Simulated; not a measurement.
U2+, configuration [Rn] 5f4. All-electron calculation, non-relativistic Kohn-Sham, PBE, spin-unpolarised, spherical densities, point nucleus; relativity is left out, which matters for an element this heavy. Program: a radial shooting solver on a logarithmic mesh with Libxc functionals.

X-ray form factor f0, the Fourier transform of the density (f0(0) = 90):

sin(theta)/lambda (1/angstrom)  f0 (electrons)
0.05                                    88.917
0.1                                     85.939
0.15                                    81.735
0.2                                     77.048
0.25                                    72.431
0.3                                     68.169
0.4                                     60.872
0.5                                     54.794
0.6                                     49.518
0.8                                     40.975
1                                       34.647
1.25                                    28.488
1.5                                     23.437
2                                       16.645

Run time: the run behind this took 0.19 s of wall time on one thread (processor not recorded).
